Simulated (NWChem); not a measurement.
System: Al₂H₆O₄; SMILES of its parts [OH][AlH][OH].[OH][AlH][OH]

```xyz
12

Al     1.2882     0.0270    -0.0003
Al    -1.2882    -0.0270    -0.0003
H     -0.0252     1.1909     0.0002
O      2.1157     0.0907     1.5006
H      1.9810     0.7844     2.1627
O      2.1187    -0.0019    -1.5007
H      2.0067    -0.6960    -2.1666
H      0.0252    -1.1909     0.0002
O     -2.1157    -0.0907     1.5006
H     -1.9810    -0.7844     2.1627
O     -2.1187     0.0019    -1.5007
H     -2.0067     0.6960    -2.1666
```
Atoms are numbered in this order, from 1.

This is a stationary point of PBE-D3(BJ)/def2-SVP (NWChem), point group D2. 

Is it a minimum? If not, what does it relax to?

No. It has an imaginary frequency of 144i cm⁻¹. Following that mode (on a finer grid) lowers the energy by 2.1 kcal/mol and ends, with real frequencies alone, at point group C2:
```xyz
12

Al     1.3738     0.0007     0.0329
Al    -1.1967    -0.0512    -0.0271
H      0.0402     1.1617     0.0899
O      2.1988    -0.0110     1.5334
H      1.8304     0.3760     2.3416
O      2.2667     0.0472    -1.4275
H      1.9525    -0.3538    -2.2516
H      0.0923    -1.2131    -0.0853
O     -1.9884     0.0418     1.4997
H     -2.6950    -0.5792     1.7368
O     -1.9121    -0.1746    -1.5889
H     -2.6315     0.4176    -1.8591
```
